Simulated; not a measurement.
All-electron atom: the niobium ion Nb29+ in [Ne] 3s1.5 4s0.5 (fractional occupations, a model configuration).

All-electron calculation, scalar-relativistic Kohn-Sham, r2SCAN, spin-polarised, spherical densities, finite nucleus; open shells are filled with parallel spins first (spin-orbit coupling, left out, can overturn this in heavy ions); meta-GGA in the generalised Kohn-Sham scheme; Fermi nuclear charge, rms radius 4.324 fm. Program: a radial shooting solver on a logarithmic mesh with Libxc functionals.

Energy parts (eV):
part                       energy
total                  -86693.898
kinetic                 89716.721
electron-nucleus      -187061.166
Hartree                 12603.464
exchange-correlation    -1952.917

Orbitals (lengths in bohr, moments of r in powers of bohr; r(max) is where P^2 peaks):
| orbital | occ. | eigenvalue (eV) | <r^2> | r(max) |
|---|---|---|---|---|
| 1s up | 1 | -20390.77 | 0.001755 | 0.02349 |
| 1s down | 1 | -20389.56 | 0.001756 | 0.02349 |
| 2s up | 1 | -4103.684 | 0.02826 | 0.1320 |
| 2s down | 1 | -4102.428 | 0.02824 | 0.1320 |
| 2p up | 3 | -3833.841 | 0.02211 | 0.1054 |
| 2p down | 3 | -3832.487 | 0.02210 | 0.1054 |
| 3s up | 1 | -1611.083 | 0.1631 | 0.3584 |
| 3s down | 0.5 | -1602.994 | 0.1637 | 0.3592 |
| 4s up | 0.5 | -853.1068 | 0.5638 | 0.7149 |
| 4s down | 0 | -818.9809 | 0.5521 | 0.7054 |

The highest occupied level is 4s up at -853.11 eV. The spin density at the nucleus is 714.9 e/bohr^3 (1s 6.2, 2s 1.5, 3s 514.1, 4s 193.1). Summed over all electrons, <r^2> = 0.7195 bohr^2, which gives a Langevin (diamagnetic) susceptibility term of -0.57 x 10^-6 cm^3/mol.

Run on one thread of a shared host, so times are rough (Arm Neoverse V2): 0.09 s of CPU time, 0.09 s wall, 12 iterations on 2189 mesh points.
